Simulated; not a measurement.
## A geometry optimisation of C2HF2In with PBE0-D4/def2-SVP

The starting geometry of this gas-phase singlet was optimised with GFN2-xTB.

```csv
atom,x (Å),y (Å),z (Å)
C,-0.0207,-1.1430,-0.7566
C,0.0105,-0.4007,0.3136
F,0.3767,-2.4012,-1.0239
F,-0.5552,-0.6602,-1.9619
In,-0.9949,1.5694,-0.5619
H,0.4502,-0.8957,1.1750
```

Problem. Predict what becomes of its bonds when it is optimised with PBE0-D4/def2-SVP.

Solution. It keeps its bonds.

The energy falls by 0.22 eV over 10 steps:

```tsv
step	E − E(last) (eV)
1	0.223
2	0.083
3	0.028
4	0.008
5	0.004
6	0.002
7	0.000
8	0.000
9	0.000
10	0.000
```

Final geometry (Å):

```csv
atom,x (Å),y (Å),z (Å)
C,-0.0355,-1.1940,-0.8724
C,-0.0568,-0.3514,0.1499
F,0.4240,-2.4301,-0.9057
F,-0.4998,-0.9041,-2.0858
In,-0.9316,1.7007,-0.1787
H,0.3662,-0.7526,1.0770
```

Frequencies at the end are all real (lowest 74 cm⁻¹). Atoms past krypton carry core potentials, without spin–orbit terms. Run with an electronic-structure code, 21 s on 2 threads of Arm Neoverse V1 (shared host).
